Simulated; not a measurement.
`F[SiH](S)[GaH2]` + `[SiH3]C([SiH3])S` → `F[SiH](S)S` + `[SiH3][CH]([SiH3])[GaH2]`  (redistribution)

Isolated molecules relaxed with PBE0-D4/def2-TZVP; ΔE leaves out vibrations. CCSD(T)/CBS adds triple-zeta CCSD(T) − MP2 to the extrapolated MP2 energy (def2 sets, frozen cores). Functionals use def2-TZVPP. For Ga outer-core shells are correlated without core-valence functions, which leaves a few kJ/mol of doubt a bond. Scalar relativity is left out up to krypton. Each species was taken in one conformer, which may not be the lowest.

```
             level  ΔE (kJ/mol)  difference from CCSD(T)/CBS
           PBE0-D4       -118.1                         11.1
           ωB97X-V       -121.5                          7.7
            B2PLYP       -121.9                          7.3
               PBE       -108.2                         21.0
     HF/def2-TZVPP       -126.1                          3.1
   CCSD/def2-TZVPP       -127.5                          1.7
CCSD(T)/def2-TZVPP       -127.3                          1.9
      HF/CBS(def2)       -125.6                          3.6
     MP2/CBS(def2)       -139.0                         -9.8
    CCSD/CBS(def2)       -129.4                         -0.2
       CCSD(T)/CBS       -129.2                            0
```

Largest T1 diagnostic among the species: 0.013.

From PBE to PBE0 (25 % exact exchange), in def2-TZVPP and without D4, ΔE moves by −8.8 kJ/mol.

CCSD(T)/CBS has its own doubt, a few kJ/mol and more with outer-core shells, so smaller differences from it don't rank the levels.

Wall-clock times of runs on species here (7 to 13 atoms): PBE0-D4/def2-TZVPP single point (4 runs), 1.9 to 5.5 s each; wB97X-V/def2-TZVPP single point (4 runs), 5 to 13 s each; CCSD(T)/def2-TZVPP single point (4 runs), 53 s to 5.1 min each; PBE0-D4/def2-TZVP vibrational analysis (3 runs), 73 s to 3.9 min each. They ran on 2 to 4 threads of various Arm Neoverse and Intel Xeon processors. The hosts were shared, so the times are rough. The program was a development build.
